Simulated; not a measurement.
Results of a calculation; reference values are marked as such.
All-electron atom: the berkelium ion Bk45+ in [Kr] 4d10 4f6. Code: a radial shooting solver on a logarithmic mesh with Libxc functionals. Model: scalar-relativistic Kohn-Sham, BLYP, spin-polarised, spherical densities, finite nucleus; open shells are filled with parallel spins first (spin-orbit coupling, left out, can overturn this in heavy ions); Fermi nuclear charge, rms radius 5.82 fm (estimated from 0.836 A^(1/3) + 0.57 fm).

Unscreened Slater integrals over Kohn-Sham orbitals (eV). They are taken over the spin-up orbitals.

\begin{tabular}{lr}
integral & value \\ \hline
F0(4f,4f) & 86.446 \\
F2(4f,4f) & 46.247 \\
F4(4f,4f) & 30.301 \\
F6(4f,4f) & 22.211 \\
F0(4f,4d) & 82.216 \\
F2(4f,4d) & 40.957 \\
F4(4f,4d) & 26.591 \\
G1(4f,4d) & 41.767 \\
G3(4f,4d) & 28.911 \\
G5(4f,4d) & 21.272 \\
F0(4f,4p) & 82.589 \\
F2(4f,4p) & 41.701 \\
G2(4f,4p) & 33.043 \\
G4(4f,4p) & 24.277 \\
F0(4f,4s) & 85.695 \\
G3(4f,4s) & 30.727 \\
F0(4d,4d) & 79.943 \\
F2(4d,4d) & 40.717 \\
F4(4d,4d) & 27.689 \\
F0(4d,4p) & 80.186 \\
F2(4d,4p) & 41.052 \\
G1(4d,4p) & 51.270 \\
G3(4d,4p) & 32.751 \\
F0(4d,4s) & 82.749 \\
G2(4d,4s) & 41.177 \\
F0(4p,4p) & 80.646 \\
F2(4p,4p) & 41.938 \\
F0(4p,4s) & 83.190 \\
G1(4p,4s) & 55.414 \\
F0(4s,4s) & 86.122 \\
\end{tabular}

Derived for the open shells (J is the average intra-shell exchange parameter used in DFT+U). 4f: F4/F2 = 0.655, F6/F2 = 0.480, J = (286 F2 + 195 F4 + 250 F6)/6435 = 3.837 eV.

Timing: the run behind this took 0.22 s on one thread (processor not recorded).
